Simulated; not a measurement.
Isoelectronic series with 11 electrons, each ion in its NIST ground configuration. Method: Dirac Kohn-Sham, PBE, spin-unpolarised, spherical densities, finite nucleus; Fermi nuclear charge, rms radius of each element as measured or else 0.836 A^(1/3) + 0.57 fm; computed with a radial shooting solver on a logarithmic mesh with Libxc functionals. Total energies (hartree) and mean radii <r> (bohr) (* marks an orbital that is empty in some or all of the ions):

[
 {"ion": "K8+", "configuration": "[Ne] 3s1", "E (hartree)": "-580.13210", "3d3/2*": "1.065", "3p3/2*": "1.082", "3p1/2*": "1.078", "3s1/2": "1.057", "2p3/2": "0.3459", "2p1/2": "0.3435"},
 {"ion": "Co16+", "configuration": "[Ne] 3s1", "E (hartree)": "-1267.36125", "3d3/2*": "0.5735", "3p3/2*": "0.6303", "3p1/2*": "0.6257", "3s1/2": "0.6389", "2p3/2": "0.2217", "2p1/2": "0.2187"},
 {"ion": "Br24+", "configuration": "[Ne] 3s1", "E (hartree)": "-2230.60436", "3d3/2*": "0.3950", "3p3/2*": "0.4461", "3p1/2*": "0.4407", "3s1/2": "0.4576", "2p3/2": "0.1631", "2p1/2": "0.1594"},
 {"ion": "Tc32+", "configuration": "[Ne] 3s1", "E (hartree)": "-3479.69987", "3d3/2*": "0.3014", "3p3/2*": "0.3451", "3p1/2*": "0.3386", "3s1/2": "0.3550", "2p3/2": "0.1288", "2p1/2": "0.1244"},
 {"ion": "Sb40+", "configuration": "[Ne] 3s1", "E (hartree)": "-5028.17463", "3d3/2*": "0.2433", "3p3/2*": "0.2810", "3p1/2*": "0.2734", "3s1/2": "0.2885", "2p3/2": "0.1063", "2p1/2": "0.1011"},
 {"ion": "Pr48+", "configuration": "[Ne] 3s1", "E (hartree)": "-6894.1138", "3d3/2*": "0.2036", "3p3/2*": "0.2366", "3p1/2*": "0.2278", "3s1/2": "0.2415", "2p3/2": "0.09035", "2p1/2": "0.08436"},
 {"ion": "Ho56+", "configuration": "[Ne] 3s1", "E (hartree)": "-9101.4220", "3d3/2*": "0.1746", "3p3/2*": "0.2039", "3p1/2*": "0.1939", "3s1/2": "0.2064", "2p3/2": "0.07842", "2p1/2": "0.07158"},
 {"ion": "Re64+", "configuration": "[Ne] 3s1", "E (hartree)": "-11681.9636", "3d3/2*": "0.1525", "3p3/2*": "0.1788", "3p1/2*": "0.1675", "3s1/2": "0.1789", "2p3/2": "0.06915", "2p1/2": "0.06142"},
 {"ion": "Bi72+", "configuration": "[Ne] 3s1", "E (hartree)": "-14678.4844", "3d3/2*": "0.1350", "3p3/2*": "0.1588", "3p1/2*": "0.1461", "3s1/2": "0.1566", "2p3/2": "0.06172", "2p1/2": "0.05303"},
 {"ion": "Pa80+", "configuration": "[Ne] 3s1", "E (hartree)": "-18149.4807", "3d3/2*": "0.1208", "3p3/2*": "0.1426", "3p1/2*": "0.1283", "3s1/2": "0.1380", "2p3/2": "0.05562", "2p1/2": "0.04591"},
 {"ion": "Es88+", "configuration": "[Ne] 3s1", "E (hartree)": "-22177.5632", "3d3/2*": "0.1090", "3p3/2*": "0.1290", "3p1/2*": "0.1129", "3s1/2": "0.1221", "2p3/2": "0.05052", "2p1/2": "0.03968"}
]

Time and hardware: 11 timed runs behind this took 0.07 to 0.09 s of wall time each (median 0.08 s), on one thread (processor not recorded).
